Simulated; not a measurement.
Values are calculated unless marked as measured or tabulated.
Ru XIII, 32 electrons, occupied as [Ar] 3d10 4s1 4p3 (not the ground configuration).

Code: a radial shooting solver on a logarithmic mesh with Libxc functionals. Model: scalar-relativistic Kohn-Sham, PBEsol, spin-polarised, spherical densities, finite nucleus; open shells are filled with parallel spins first (spin-orbit coupling, left out, can overturn this in heavy ions); Fermi nuclear charge, rms radius 4.4809 fm.

Energy parts (hartree):
total: -4479.98037
kinetic: 4634.05455
electron-nucleus: -10507.28189
Hartree: 1516.27441
exchange-correlation: -123.02745

Orbitals (lengths in bohr, moments of r in powers of bohr):
orbital  occ.  eigenvalue (hartree)      <r^4>  <1/r>
1s up       1             -815.1853  5.917e-06  45.85
1s down     1             -815.1416  5.917e-06  45.85
2s up       1             -125.2287   0.001075  10.37
2s down     1             -125.2010   0.001075  10.37
2p up       3             -113.1850  0.0007691  10.06
2p down     3             -113.1469  0.0007690  10.06
3s up       1             -29.46339    0.05183  3.614
3s down     1             -29.41015    0.05131  3.617
3p up       3             -25.49864    0.05575  3.446
3p down     3             -25.43953    0.05497  3.450
3d up       5             -19.13485    0.05503  3.227
3d down     5             -19.07416    0.05360  3.234
4s up       1             -10.91309      1.235  1.518
4s down     0             -10.54601      1.231  1.527
4p up       3              -9.63215      1.532  1.424
4p down     0              -9.26227      1.542  1.430

The highest occupied level is 4p up at -262.10 eV. The configuration is held as typed, so some empty levels lie below it. The density falls to 0.001 e/bohr^3 at r = 2.05 bohr. The electron density at the nucleus is 1.122e+05 e/bohr^3 (large components only). Summed over all electrons, <r^2> = 7.401 bohr^2, which gives a Langevin (diamagnetic) susceptibility term of -5.86 x 10^-6 cm^3/mol. The spin density at the nucleus is 228.2 e/bohr^3 (1s -1.3, 2s 0.8, 3s -0.8, 4s 229.4).

Timing: the run behind this took 0.18 s of wall time on one thread (processor not recorded).
